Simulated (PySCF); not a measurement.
Compounds:

A. `InChI=1S/C7H8/c1-2-3-4-7-5-6-7/h2,4-6H,1,3H2`
B. SMILES CN(C=O)[SiH2]N([SiH3])[SiH3]
C. SMILES C=C(CO)C(F)(F)CF

Spectrum 1. $^{13}$C{$^{1}$H} NMR (computed): δ 151.1 (C), 129.1 (CH2), 126.9 (C), 89.2 (CH2), 67.8 (CH2).

Spectrum 2. $^{13}$C{$^{1}$H} NMR (computed): δ 149.6 (CH), 142.6 (CH), 141.7 (CH), 118.3 (CH2), 116.7 (C), 82.6 (CH), 43.2 (CH2).

Spectrum 3. $^{13}$C{$^{1}$H} NMR (computed): δ 174.0 (CH), 28.0 (CH3).

[PySCF: structure optimised with GFN2-xTB; PBE0/pcSseg-1 with gauge-including orbitals; relativity neglected; gas phase; averaged over atoms made equivalent by symmetry, fast rotation or ring inversion; single conformer]

Referencing at the same level of theory: TMS for $^{13}$C. Splittings of carbon signals by F and P are missing where no couplings were computed. Shifts are as computed. Against solution values, carbons near 30 ppm lie about +3 ppm off and those near 130 ppm about +5 ppm. Of 1211 compounds with measured shifts, 218 miss one by over three times the rms of a fit or turn the order of signals round; such compounds aren't used in these exercises.

Task: Which spectrum belongs to which compound?

Result: 1–C, 2–A, 3–B.

- Spectrum 1 (C): 5 $^{13}$C signals; δC 151.1 is a fully substituted alkene carbon; δC 129.1 is a terminal =CH2 carbon.
- Spectrum 2 (A): 7 $^{13}$C signals; δC 149.6 is an alkene CH; δC 142.6 is an alkene CH.
- Spectrum 3 (B): 2 $^{13}$C signals; δC 174.0 is an amide carbonyl carbon; δC 28.0 is a methyl carbon bonded to N.

Cost: 3 timed runs behind this (PBE0/pcSseg-1 NMR shielding; inputs of 15 to 20 atoms) needed 17 s to 1.7 min of wall time each, on one thread of Arm Neoverse N1 or Arm Neoverse V1 (where recorded). Some hosts were shared with other jobs, which can slow a run.
